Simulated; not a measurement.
Cu(NCMe)Cl (C₂H₃ClCuN), relaxed as a singlet with RKS B3LYP-D4/def2-SVP, starting from the GFN2-xTB geometry. Force threshold 0.02 eV/Å.

Start:

```xyz
8

C     0.0607   -0.0368    0.2585
C     0.4054   -0.2226    1.6277
Cl   -1.1025    0.6075   -4.4645
Cu   -0.6280    0.3476   -2.5138
N    -0.2187    0.1158   -0.8497
H     0.3892    0.7374    2.1445
H     1.4047   -0.6526    1.6992
H    -0.3108   -0.8964    2.0981
```

```csv
step,energy (eV),largest force component (eV/Å),SCF passes
1,-60766.9549,1.374,28
2,-60767.0931,1.437,34
3 (rejected),-60767.0547,5.021,35
4,-60767.1422,0.217,34
5,-60767.1468,0.030,34
6,-60767.1469,0.012,27
```

Force components are those of the run's own axes.

End:

Cartesian coordinates in Å:
```
C 0.069 -0.038 0.282
C 0.418 -0.229 1.679
Cl -1.151 0.634 -4.639
Cu -0.651 0.357 -2.615
N -0.209 0.114 -0.832
H 0.402 0.737 2.207
H 1.426 -0.664 1.760
H -0.304 -0.909 2.158
```

By distances, no bond broke or formed. The bond that changes most is Cu4–N5, from 1.73 to 1.85 Å (atoms count from 1).

No frequencies were taken in this run, so the end may be a saddle point.

Run time 24 s (2 threads of Arm Neoverse V1 on a shared host).
